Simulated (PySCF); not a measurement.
PySCF input for Si(F)(NMe2) (C2H6FNSi), SMILES CN(C)[Si]F (connectivity only; charge and spin as stated), neutral, multiplicity 1, PBE/def2-TZVP. Geometry optimised at PBE-D3(BJ)/def2-SVP. The values are those of a single conformer.

```python
import numpy as np
from pyscf import gto, scf, dft, lo
from pyscf.data import radii
from pyscf.prop.polarizability import rks as pol

mol = gto.M(
    atom='''
    Si   -0.82847831    0.89050509   -0.00000000
    F     0.48301325    1.92319108    0.00000000
    N     0.02628383   -0.63612172    0.00000000
    C    -0.74125119   -1.86987044    0.00000000
    C     1.46865765   -0.81452303    0.00000000
    H    -0.51993590   -2.49032905   -0.89841442
    H    -0.51993591   -2.49032905    0.89841442
    H    -1.82875703   -1.64333304   -0.00000000
    H     1.80367435   -1.38328348    0.89737928
    H     1.80367435   -1.38328348   -0.89737929
    H     1.96443163    0.17398008    0.00000000
    ''',
    basis='def2-TZVP',
    charge=0,
    spin=0,
    symmetry=True,
    max_memory=1600,
    verbose=4,
)
mf = dft.RKS(mol, xc='pbe').density_fit(auxbasis='def2-universal-jkfit')
mf.grids.level = 3
mf.conv_tol = 1e-10
mf.max_cycle = 100
mf.kernel()
mf.analyze()

# [left out here: the lines that compute and print the populations, bond orders and multipoles]
```

Output:

```
[...]
MO #136 (A" #45), energy= 2.91672192735001 occ= 0
MO #137 (A' #92), energy= 3.00522501674671 occ= 0
MO #138 (A' #93), energy= 3.02326992475518 occ= 0
MO #139 (A" #46), energy= 3.02617555860095 occ= 0
MO #140 (A" #47), energy= 3.06357581880893 occ= 0
MO #141 (A' #94), energy= 3.06891246136989 occ= 0
MO #142 (A' #95), energy= 3.09959002761753 occ= 0
MO #143 (A" #48), energy= 3.14940697136121 occ= 0
MO #144 (A' #96), energy= 3.1566469825023 occ= 0
MO #145 (A" #49), energy= 3.19228515120297 occ= 0
MO #146 (A" #50), energy= 3.24405942272922 occ= 0
MO #147 (A' #97), energy= 3.268644317796 occ= 0
MO #148 (A' #98), energy= 3.28870639454931 occ= 0
MO #149 (A" #51), energy= 3.31782195892844 occ= 0
MO #150 (A' #99), energy= 3.38372348128911 occ= 0
MO #151 (A" #52), energy= 3.4196665857793 occ= 0
MO #152 (A' #100), energy= 3.44571899170495 occ= 0
MO #153 (A" #53), energy= 3.45650341780485 occ= 0
MO #154 (A' #101), energy= 3.52283643640859 occ= 0
MO #155 (A' #102), energy= 3.53164253997484 occ= 0
MO #156 (A' #103), energy= 3.57350858374043 occ= 0
MO #157 (A' #104), energy= 3.65234941888934 occ= 0
MO #158 (A' #105), energy= 3.86565638200016 occ= 0
MO #159 (A" #54), energy= 3.95919871396179 occ= 0
MO #160 (A' #106), energy= 3.97468828875316 occ= 0
MO #161 (A" #55), energy= 4.00936598522285 occ= 0
MO #162 (A' #107), energy= 4.0612328230298 occ= 0
MO #163 (A' #108), energy= 4.13084785723125 occ= 0
MO #164 (A' #109), energy= 4.21518962615666 occ= 0
MO #165 (A' #110), energy= 4.24972531477154 occ= 0
MO #166 (A" #56), energy= 4.35450311825375 occ= 0
MO #167 (A' #111), energy= 4.43384575193436 occ= 0
MO #168 (A" #57), energy= 4.64936138914628 occ= 0
MO #169 (A" #58), energy= 4.75776413849616 occ= 0
MO #170 (A" #59), energy= 4.92556770538798 occ= 0
MO #171 (A' #112), energy= 4.95327917498348 occ= 0
MO #172 (A" #60), energy= 5.04251145661649 occ= 0
MO #173 (A' #113), energy= 5.06360372966211 occ= 0
MO #174 (A' #114), energy= 5.18979550777125 occ= 0
MO #175 (A' #115), energy= 5.30661539312618 occ= 0
MO #176 (A' #116), energy= 5.41004105404919 occ= 0
MO #177 (A' #117), energy= 5.44957421974892 occ= 0
MO #178 (A" #61), energy= 5.89721016399952 occ= 0
MO #179 (A' #118), energy= 6.12774090129906 occ= 0
MO #180 (A' #119), energy= 6.42630438989406 occ= 0
MO #181 (A" #62), energy= 6.74802762150591 occ= 0
MO #182 (A' #120), energy= 6.75044805337856 occ= 0
MO #183 (A" #63), energy= 6.75330718880868 occ= 0
MO #184 (A' #121), energy= 6.76856712100928 occ= 0
MO #185 (A" #64), energy= 6.78092770015306 occ= 0
MO #186 (A' #122), energy= 6.80940403664293 occ= 0
MO #187 (A' #123), energy= 7.0501374099644 occ= 0
MO #188 (A" #65), energy= 8.15459289320901 occ= 0
MO #189 (A' #124), energy= 8.18889595272358 occ= 0
MO #190 (A" #66), energy= 8.374073277442 occ= 0
MO #191 (A' #125), energy= 8.42714828340944 occ= 0
MO #192 (A' #126), energy= 8.54361898987667 occ= 0
MO #193 (A' #127), energy= 10.7254169490282 occ= 0
MO #194 (A' #128), energy= 21.991544333816 occ= 0
MO #195 (A' #129), energy= 22.0723593410885 occ= 0
MO #196 (A' #130), energy= 32.0342793813903 occ= 0
MO #197 (A' #131), energy= 56.386935952695 occ= 0
 ** Mulliken pop on meta-lowdin orthogonal AOs  **
 ** Mulliken pop  **
pop of  0 Si 1s           1.99998
pop of  0 Si 2s           1.99958
pop of  0 Si 3s           1.67517
pop of  0 Si 4s           0.01333
pop of  0 Si 5s           0.00059
pop of  0 Si 2px          1.99980
pop of  0 Si 2py          1.99979
pop of  0 Si 2pz          1.99976
pop of  0 Si 3px          0.75983
pop of  0 Si 3py          0.44125
pop of  0 Si 3pz          0.44914
pop of  0 Si 4px          0.00496
pop of  0 Si 4py          0.00883
pop of  0 Si 4pz          0.00107
pop of  0 Si 5px          0.00093
pop of  0 Si 5py          0.00179
pop of  0 Si 5pz          0.00012
pop of  0 Si 6px          0.00017
pop of  0 Si 6py          0.00018
pop of  0 Si 6pz          0.00004
pop of  0 Si 3dxy         0.00668
pop of  0 Si 3dyz         0.01884
pop of  0 Si 3dz^2        0.01010
pop of  0 Si 3dxz         0.00830
pop of  0 Si 3dx2-y2      0.01059
pop of  0 Si 4dxy         0.00354
pop of  0 Si 4dyz         0.00034
pop of  0 Si 4dz^2        0.00041
pop of  0 Si 4dxz         0.00025
pop of  0 Si 4dx2-y2      0.00135
pop of  0 Si 4f-3         0.00034
pop of  0 Si 4f-2         0.00049
pop of  0 Si 4f-1         0.00021
pop of  0 Si 4f+0         0.00042
pop of  0 Si 4f+1         0.00020
pop of  0 Si 4f+2         0.00011
pop of  0 Si 4f+3         0.00052
pop of  1 F 1s            1.99995
pop of  1 F 2s            1.86015
pop of  1 F 3s            0.00153
pop of  1 F 4s            0.00057
pop of  1 F 5s            0.00005
pop of  1 F 2px           1.83720
pop of  1 F 2py           1.87651
pop of  1 F 2pz           1.88653
pop of  1 F 3px           0.00186
pop of  1 F 3py           0.00142
pop of  1 F 3pz           0.00167
pop of  1 F 4px           0.00052
pop of  1 F 4py           0.00029
pop of  1 F 4pz           0.00007
pop of  1 F 3dxy          0.00263
pop of  1 F 3dyz          0.00063
pop of  1 F 3dz^2         0.00092
pop of  1 F 3dxz          0.00087
pop of  1 F 3dx2-y2       0.00145
pop of  1 F 4dxy          0.00051
pop of  1 F 4dyz          0.00010
pop of  1 F 4dz^2         0.00020
pop of  1 F 4dxz          0.00016
pop of  1 F 4dx2-y2       0.00024
pop of  1 F 4f-3          0.00008
pop of  1 F 4f-2          0.00003
pop of  1 F 4f-1          0.00002
pop of  1 F 4f+0          0.00002
pop of  1 F 4f+1          0.00003
pop of  1 F 4f+2          0.00000
pop of  1 F 4f+3          0.00005
pop of  2 N 1s            1.99990
pop of  2 N 2s            1.30018
pop of  2 N 3s            0.00189
pop of  2 N 4s            0.00175
pop of  2 N 5s            0.00016
pop of  2 N 2px           1.15782
pop of  2 N 2py           1.26673
pop of  2 N 2pz           1.55599
pop of  2 N 3px           0.00144
pop of  2 N 3py           0.00100
pop of  2 N 3pz           0.01083
pop of  2 N 4px           0.00034
pop of  2 N 4py           0.00098
pop of  2 N 4pz           0.00008
pop of  2 N 3dxy          0.00127
pop of  2 N 3dyz          0.00070
pop of  2 N 3dz^2         0.00202
pop of  2 N 3dxz          0.00045
pop of  2 N 3dx2-y2       0.00080
pop of  2 N 4dxy          0.00037
pop of  2 N 4dyz          0.00020
pop of  2 N 4dz^2         0.00031
pop of  2 N 4dxz          0.00016
pop of  2 N 4dx2-y2       0.00021
pop of  2 N 4f-3          0.00004
pop of  2 N 4f-2          0.00002
pop of  2 N 4f-1          0.00036
pop of  2 N 4f+0          0.00033
pop of  2 N 4f+1          0.00031
pop of  2 N 4f+2          0.00001
pop of  2 N 4f+3          0.00057
pop of  3 C 1s            1.99985
pop of  3 C 2s            1.03428
pop of  3 C 3s            0.00226
pop of  3 C 4s            0.00091
pop of  3 C 5s            0.00005
pop of  3 C 2px           1.07899
pop of  3 C 2py           0.96686
pop of  3 C 2pz           1.13955
pop of  3 C 3px           0.00267
pop of  3 C 3py           0.00333
pop of  3 C 3pz           0.00272
pop of  3 C 4px           0.00033
pop of  3 C 4py           0.00062
pop of  3 C 4pz           0.00017
pop of  3 C 3dxy          0.00122
pop of  3 C 3dyz          0.00255
pop of  3 C 3dz^2         0.00129
pop of  3 C 3dxz          0.00079
pop of  3 C 3dx2-y2       0.00087
pop of  3 C 4dxy          0.00009
pop of  3 C 4dyz          0.00011
pop of  3 C 4dz^2         0.00009
pop of  3 C 4dxz          0.00002
pop of  3 C 4dx2-y2       0.00029
pop of  3 C 4f-3          0.00012
pop of  3 C 4f-2          0.00003
pop of  3 C 4f-1          0.00101
pop of  3 C 4f+0          0.00001
pop of  3 C 4f+1          0.00023
pop of  3 C 4f+2          0.00009
pop of  3 C 4f+3          0.00047
pop of  4 C 1s            1.99985
pop of  4 C 2s            1.03588
pop of  4 C 3s            0.00228
pop of  4 C 4s            0.00108
pop of  4 C 5s            0.00007
pop of  4 C 2px           0.90651
pop of  4 C 2py           1.15206
pop of  4 C 2pz           1.13479
pop of  4 C 3px           0.00439
pop of  4 C 3py           0.00197
pop of  4 C 3pz           0.00235
pop of  4 C 4px           0.00062
pop of  4 C 4py           0.00073
pop of  4 C 4pz           0.00017
pop of  4 C 3dxy          0.00076
pop of  4 C 3dyz          0.00112
pop of  4 C 3dz^2         0.00116
pop of  4 C 3dxz          0.00201
pop of  4 C 3dx2-y2       0.00146
pop of  4 C 4dxy          0.00028
pop of  4 C 4dyz          0.00010
pop of  4 C 4dz^2         0.00011
pop of  4 C 4dxz          0.00004
pop of  4 C 4dx2-y2       0.00014
pop of  4 C 4f-3          0.00002
pop of  4 C 4f-2          0.00008
pop of  4 C 4f-1          0.00094
pop of  4 C 4f+0          0.00001
pop of  4 C 4f+1          0.00029
pop of  4 C 4f+2          0.00001
pop of  4 C 4f+3          0.00062
pop of  5 H 1s            0.88292
pop of  5 H 2s            0.00372
pop of  5 H 3s            0.00255
pop of  5 H 2px           0.00013
pop of  5 H 2py           0.00026
pop of  5 H 2pz           0.00047
pop of  6 H 1s            0.88292
pop of  6 H 2s            0.00372
pop of  6 H 3s            0.00255
pop of  6 H 2px           0.00013
pop of  6 H 2py           0.00026
pop of  6 H 2pz           0.00047
pop of  7 H 1s            0.87140
pop of  7 H 2s            0.00399
pop of  7 H 3s            0.00240
pop of  7 H 2px           0.00068
pop of  7 H 2py           0.00010
pop of  7 H 2pz           0.00006
pop of  8 H 1s            0.88254
pop of  8 H 2s            0.00368
pop of  8 H 3s            0.00248
pop of  8 H 2px           0.00020
pop of  8 H 2py           0.00021
pop of  8 H 2pz           0.00046
pop of  9 H 1s            0.88254
pop of  9 H 2s            0.00368
pop of  9 H 3s            0.00248
pop of  9 H 2px           0.00020
pop of  9 H 2py           0.00021
pop of  9 H 2pz           0.00046
pop of  10 H 1s           0.85671
pop of  10 H 2s           0.00544
pop of  10 H 3s           0.00285
pop of  10 H 2px          0.00023
pop of  10 H 2py          0.00056
pop of  10 H 2pz          0.00006
 [note: PySCF takes these on meta-Lowdin orbitals]
 ** Mulliken atomic charges  **
charge of    0Si =      0.58099
charge of    1F =     -0.47624
charge of    2N =     -0.30724
charge of    3C =     -0.24188
charge of    4C =     -0.25191
charge of    5H =      0.10995
charge of    6H =      0.10995
charge of    7H =      0.12138
charge of    8H =      0.11043
charge of    9H =      0.11043
charge of   10H =      0.13414
Dipole moment(X, Y, Z, Debye):  0.25414, -2.50941, -0.00000
Mulliken charges [ 0.2459 -0.3085 -0.0897 -0.292  -0.3167  0.1204  0.1204  0.1298  0.119
  0.119   0.1524] spin [0. 0. 0. 0. 0. 0. 0. 0. 0. 0. 0.]
lowdin charges [ 0.067  -0.0569 -0.0296 -0.3526 -0.3415  0.1159  0.1159  0.1218  0.1171
  0.1171  0.1258] spin [0. 0. 0. 0. 0. 0. 0. 0. 0. 0. 0.]
meta_lowdin charges [ 0.581  -0.4762 -0.3072 -0.2419 -0.2519  0.1099  0.1099  0.1214  0.1104
  0.1104  0.1341] spin [0. 0. 0. 0. 0. 0. 0. 0. 0. 0. 0.]
IAO charges [ 0.6793 -0.5137 -0.3915 -0.3113 -0.3225  0.1367  0.1367  0.149   0.1373
  0.1373  0.1627] spin [0. 0. 0. 0. 0. 0. 0. 0. 0. 0. 0.]
bond order Si1-F2: Mayer 1.017, Wiberg (Lowdin) 1.706
bond order Si1-N3: Mayer 1.272, Wiberg (Lowdin) 1.605
bond order Si1-C4: Mayer 0.046, Wiberg (Lowdin) 0.262
bond order N3-C4: Mayer 0.989, Wiberg (Lowdin) 1.335
bond order Si1-C5: Mayer 0.060, Wiberg (Lowdin) 0.203
bond order N3-C5: Mayer 0.956, Wiberg (Lowdin) 1.324
bond order C4-C5: Mayer 0.004, Wiberg (Lowdin) 0.181
bond order C4-H6: Mayer 0.952, Wiberg (Lowdin) 0.914
bond order C4-H7: Mayer 0.952, Wiberg (Lowdin) 0.914
bond order C4-H8: Mayer 0.950, Wiberg (Lowdin) 0.897
bond order C5-H9: Mayer 0.953, Wiberg (Lowdin) 0.913
bond order C5-H10: Mayer 0.953, Wiberg (Lowdin) 0.913
bond order C5-H11: Mayer 0.951, Wiberg (Lowdin) 0.905
dipole / D [ 0.2541 -2.5094 -0.    ] traceless quadrupole (Buckingham) / D A [[-0.0788 -0.2061 -0.    ]
 [-0.2061 -1.5869  0.    ]
 [-0.      0.      1.6657]]
ESP charges [-0.0615 -0.1602  0.3079 -0.5022 -0.2724  0.1406  0.1406  0.1437  0.0824
  0.0824  0.099 ]
Isotropic polarizability 65.787744573
Polarizability anisotropy 22.6182273858
 [note: in bohr^3; PySCF takes this from the diagonal elements only (66.46, 78.50, 52.41). In this frame the xy element is -7.09, so the rotation-invariant anisotropy is larger]
```

The calculation finished and met its thresholds.

Cost: around 70 core-seconds (rough).
